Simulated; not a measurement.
Reactions of C2H3F3OSi (`C=CO[Si](F)(F)F`).

Gas-phase electronic energies from the program, PBE0-D4/def2-TZVP geometries. CBS: MP2 limit from def2 TZ/QZ plus the TZ coupled-cluster correction, frozen cores. Each species was taken in one conformer, which may not be the lowest.

Q: Order these by ΔE at CCSD(T)/CBS, lowest first. (Estimate.)
A. `C=CO[Si](F)(F)F` + `C[SiH2]BCl` → `F[Si](F)(F)BCl` + `C=CO[SiH2]C`
B. `C=CO[Si](F)(F)F` + `C#[C][AlH2]` → `C#C[Si](F)(F)F` + `C=C[O][AlH2]`
C. `C=CO[Si](F)(F)F` + `CBO` → `C=COBC` + `O[Si](F)(F)F`
D. `C=CO[Si](F)(F)F` + `CN[SiH2]Cl` → `C=CN(C)[SiH2]Cl` + `O[Si](F)(F)F`
E. `C=CO[Si](F)(F)F` + `C=CS[Si](F)(F)F` → `F[Si](F)(F)S[Si](F)(F)F` + `C=COC=C`

A: D (-0.49 eV), B (-0.10 eV), C (+0.03 eV), A (+0.21 eV), E (+0.72 eV).

Largest T1 diagnostic: 0.013, for `C=C[O][AlH2]`.

Wall-clock times of runs on species here: PBE0-D4/def2-TZVP vibrational analysis (11 runs), 36 s to 2.5 min each. They ran on 2 to 4 threads of various Arm Neoverse and Intel Xeon processors (where recorded), plus one NVIDIA H100 GPU for 2 of the runs. Some shared hosts and GPUs; development build.
